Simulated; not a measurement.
Task: The radium ion Ra5+, configuration [Hg] 6p3. Method: Dirac Kohn-Sham, exchange-only PBE, spin-unpolarised, spherical densities, finite nucleus; open shells fill j = l - 1/2 first; Fermi nuclear charge, rms radius 5.7211 fm; computed with a radial shooting solver on a logarithmic mesh with Libxc functionals. Some entries of the table are withheld. Estimate them.

orbital  occ.  eigenvalue (Ry)  r(max) (bohr)  <r> (bohr)
1s1/2       2        -7640.286       0.008784     0.01457
2s1/2       2        -1405.761            (1)     0.06046
2p1/2       2        -1354.708        0.03743     0.04921
2p3/2       4        -1128.690        0.04586     0.05890
3s1/2       2        -351.3399         0.1462      0.1572
3p1/2       2        -327.9333         0.1357      0.1480
3p3/2       4        -276.4872         0.1525      0.1655
3d3/2       4        -238.4291         0.1177      0.1431
3d5/2       6        -227.7579         0.1222      0.1484
4s1/2       2              (2)         0.3265      0.3438
4p1/2       2        -78.42865         0.3229      0.3429
4p3/2       4        -65.32921         0.3561      0.3786
4d3/2       4        -48.42643         0.3450      0.3778
4d5/2       6        -45.99241         0.3547      0.3888
4f5/2       6        -23.86563         0.3058      0.3849
4f7/2       8        -23.26030         0.3102      0.3905
5s1/2       2        -21.28421         0.6897      0.7320
5p1/2       2        -17.39262         0.7138      0.7673
5p3/2       4        -14.50944         0.7863      0.8479
5d3/2       4         -8.83477         0.8665      0.9727
5d5/2       6         -8.42144         0.8915       1.002
6s1/2       2         -5.88296          1.493       1.608
6p1/2       2         -4.76045          1.631       1.777
6p3/2       1         -4.24036          1.801       1.956

Result: 
(1) 2s1/2 r(max) (bohr): 0.05190
(2) 4s1/2 eigenvalue (Ry): -88.86708

The run behind this needed 0.15 s on one thread (processor not recorded).
